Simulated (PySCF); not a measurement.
Ligands exchanged one at a time, Al H-OH. Isolated molecules, 0 K electronic values unless said otherwise. One relaxed conformer stands for each flexible species; it need not be the lowest. Strings in code marks are SMILES.

The S1 excitation (TDA) from two functionals at the same geometries (TPSSh-D3(BJ)/def2-TZVP), both in PySCF: PBE-D3(BJ)/def2-TZVP and TPSSh-D3(BJ)/def2-TZVP. Excitations are Tamm–Dancoff values on a coarser integration grid. The basis has no diffuse functions, so Rydberg states are missing or too high. The species with one OH was run with a linear Al–O–H unit, not at its bent minimum, so its excitation energies belong to that linear structure and don't compare directly with those of the other two.

```json
[
 {"species": "1 of 3 H replaced by OH (`[OH][AlH2]`)", "TPSSh-D3(BJ)/def2-TZVP (eV)": "5.66"},
 {"species": "2 of 3 H replaced by OH (`[OH][AlH][OH]` (H–O–Al–O torsion 0°, O–Al–O–H torsion 1°))", "TPSSh-D3(BJ)/def2-TZVP (eV)": "7.04"},
 {"species": "3 of 3 H replaced by OH (`[OH][Al]([OH])[OH]`)", "TPSSh-D3(BJ)/def2-TZVP (eV)": "6.66"}
]
```

### Question
What does PBE-D3(BJ)/def2-TZVP give for each?

### Answer

- 1 of 3 H replaced by OH (`[OH][AlH2]`): 5.14
- 2 of 3 H replaced by OH (`[OH][AlH][OH]` (H–O–Al–O torsion 0°, O–Al–O–H torsion 1°)): 6.47
- 3 of 3 H replaced by OH (`[OH][Al]([OH])[OH]`): 6.02
Over these rows, drawn at random from the members with no instability flagged (it was tested for open shells, ions and some series alone), PBE minus TPSSh-D3(BJ): mean -0.58 eV, from -0.64 eV to -0.52 eV.
